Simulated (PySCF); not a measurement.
H₂Cl₂Si, charge -1, doublet, geometry from GFN2-xTB (a state made from the parent by changing its charge; the spin is typed, not shown lowest) (in this run its highest filled SCF level lies above zero, so its values depend strongly on the basis, on diffuse functions most of all); SCAN/def2-SVP (PySCF).

Starting point, a job that works:

Input for PySCF:
```python
from pyscf import gto, scf, dft

mol = gto.Mole()
mol.atom = '''
    Si    0.003656    0.070023   -0.005306
    Cl    2.267951   -0.189573    0.069966
    Cl   -2.275868    0.037939   -0.058476
    H     0.011046    0.895508    1.195481
    H     0.072362    0.701955   -1.316531
'''
mol.basis = 'def2-svp'
mol.charge = -1
mol.spin = 1
mol.verbose = 4
mol.build()

mf = dft.UKS(mol)
mf.xc = 'scan'
mf.kernel()
```

It converges to -1210.88293 Eh.

Edit:
```diff
 mol.basis = 'def2-svp'
-mol.charge = -1
 mol.spin = 1
```

**Question.** Predict the outcome of the edited job.

**Answer.** The charge was left out. The program stops before any SCF cycle: `RuntimeError: Electron number 50 and spin 1 are not consistent`.

Edit:
```diff
 mf.xc = 'scan'
+mf.max_cycles = 200
+mf.conv_tol = 1e-2
 mf.kernel()
```

**Question.** What happens when this is run?

**Answer.** mf.max_cycles is no attribute (max_cycle is), and conv_tol is loose. The run ends without an error and gives nearly the same energy, 95.8 µEh from the correct input's -1210.88293 Eh.

Edit:
```diff
 mol.atom = '''
-    Si    0.003656    0.070023   -0.005306
-    Cl    2.267951   -0.189573    0.069966
-    Cl   -2.275868    0.037939   -0.058476
-    H     0.011046    0.895508    1.195481
-    H     0.072362    0.701955   -1.316531
+Si    0.00365607    0.07002271
+Cl    2.26795077   -0.18957287    0.06996598
+Cl   -2.27586797    0.03793873   -0.05847569
+H     0.01104551    0.89550759    1.19548080
+H     0.07236210    0.70195473   -1.31653085
 '''
```

**Question.** Predict the outcome of the edited job.

**Answer.** The z coordinate of atom 1 was lost. The program stops before any SCF cycle: `ValueError: Zmatrix format error at L1 Cl    2.26795077   -0.18957287    0.06996598`.

Edit:
```diff
 mol.spin = 1
+mol.unit = 'Bohr'
 mol.build()
```

**Question.** Predict the outcome of the edited job.

**Answer.** unit='Bohr' was typed over coordinates in ångström. The run ends without an error, but with the wrong result: -1206.80448 Eh against -1210.88293 Eh for the correct input (4.08 Eh). Signs: nuclear repulsion 316.62 Eh in place of 167.55 Eh.
